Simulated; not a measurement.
Values are calculated unless marked as measured or tabulated.
Ag4+, configuration [Kr] 4d7.

Level of theory: scalar-relativistic Kohn-Sham, SCAN, spin-polarised, spherical densities, finite nucleus; open shells are filled with parallel spins first (spin-orbit coupling, left out, can overturn this in heavy ions); meta-GGA in the generalised Kohn-Sham scheme; Fermi nuclear charge, rms radius 4.5454 fm (a radial shooting solver on a logarithmic mesh with Libxc functionals).

Energy parts (eV):
| part | energy |
|---|---|
| total | -144568.305 |
| kinetic | 150200.366 |
| electron-nucleus | -346987.062 |
| Hartree | 56251.025 |
| exchange-correlation | -4032.633 |

Orbitals (lengths in bohr, moments of r in powers of bohr; r(max) is where P^2 peaks; r(90%) holds 90 % of the orbital's charge):
| orbital | occ. | eigenvalue (eV) | r(max) | r(90%) | <r> |
|---|---|---|---|---|---|
| 1s up | 1 | -25437.40 | 0.02016 | 0.0558 | 0.03111 |
| 1s down | 1 | -25437.39 | 0.02016 | 0.0558 | 0.03111 |
| 2s up | 1 | -3810.839 | 0.1138 | 0.208 | 0.1348 |
| 2s down | 1 | -3810.107 | 0.1138 | 0.208 | 0.1348 |
| 2p up | 3 | -3420.670 | 0.09119 | 0.192 | 0.1177 |
| 2p down | 3 | -3420.075 | 0.09118 | 0.192 | 0.1177 |
| 3s up | 1 | -752.2747 | 0.3319 | 0.541 | 0.3675 |
| 3s down | 1 | -751.9683 | 0.3321 | 0.541 | 0.3675 |
| 3p up | 3 | -623.0049 | 0.3254 | 0.552 | 0.3669 |
| 3p down | 3 | -622.6068 | 0.3256 | 0.552 | 0.3669 |
| 3d up | 5 | -420.2589 | 0.2742 | 0.547 | 0.3456 |
| 3d down | 5 | -419.5381 | 0.2744 | 0.546 | 0.3456 |
| 4s up | 1 | -155.7684 | 0.8226 | 1.31 | 0.9040 |
| 4s down | 1 | -152.3388 | 0.8201 | 1.30 | 0.9021 |
| 4p up | 3 | -117.6006 | 0.8729 | 1.43 | 0.9783 |
| 4p down | 3 | -114.0672 | 0.8701 | 1.43 | 0.9773 |
| 4d up | 5 | -61.6043 | 0.9949 | 1.82 | 1.190 |
| 4d down | 2 | -58.1640 | 0.9932 | 1.84 | 1.201 |

The highest occupied level is 4d down at -58.164 eV. The spin density at the nucleus is -2.856 e/bohr^3 (1s -0.142, 2s -1.404, 3s 1.292, 4s -2.601). Spin moment in Bohr magnetons: 3. Summed over all electrons, <r^2> = 22.84 bohr^2, which gives a Langevin (diamagnetic) susceptibility term of -18.1 x 10^-6 cm^3/mol. The electron density at the nucleus is 1.493e+05 e/bohr^3 (large components only).

Empty levels of this run are not shown, since the potential may be unsettled where no density lies.

The calculation behind this took 0.27 s (wall time) on one thread (processor not recorded).
